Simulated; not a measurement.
PBE against PBE0 for [NbCl4]+, multiplicity 1. Each level is taken at its own relaxed geometries (where no basis is named, def2-TZVP with def2 ECPs; DFT functionals carry a dispersion term only where D3 is named).

The structure compared is the lowest at PBE0 among those that both levels reach and that pass the checks made (modes over 15 cm⁻¹, clear bonding, no singlet with degenerate open orbitals and, where defined, T1 under 0.022 for singlets or 0.03 for open shells and <S²> within 0.1 of the pure value). Its geometry at PBE0:

```xyz
5

Nb    -0.0001     0.0000     0.0000
Cl     1.7765    -0.5844    -1.1492
Cl     0.5856     0.4740     2.0617
Cl    -0.9208     1.7657    -0.9236
Cl    -1.4414    -1.6555     0.0111
```
Charge +1, spin multiplicity 1.

```json
[
 {"quantity": "mean Cl–Nb bond (Å)", "PBE": "2.214", "PBE0": "2.195", "PBE − PBE0": "+0.019"},
 {"quantity": "highest mode (cm⁻¹)", "PBE": "486", "PBE0": "508", "PBE − PBE0": "-22"},
 {"quantity": "harmonic zero-point energy (kcal/mol)", "PBE": "3.56", "PBE0": "3.72", "PBE − PBE0": "-0.16"}
]
```

The ab initio and DFT runs are restricted. Only some starts were tried; other isomers or loose complexes may lie lower. Modes are matched by rank, not by symmetry. 

PBE0 is itself an approximate functional, so these are differences between two approximations. Differences are taken before rounding.
Like structures have the same bonds, angles within 12° and torsions within 30°; open shells and d-metal species must also agree within 0.045 Å and 12 % in the top mode, and such a diatomic may not be both longer by over 0.015 Å and stiffer by over 3 % at one level, to screen out the grossest mismatches of electronic state.
Bonds are judged by distance (1.2 times the sum of covalent radii, 1.32 for bridging hydrogen, 1.5 where pieces are held stiffly; atoms across a flat four-ring of two O, N, S or halogen bridges, and doubly bridged s-block atoms, are not joined).
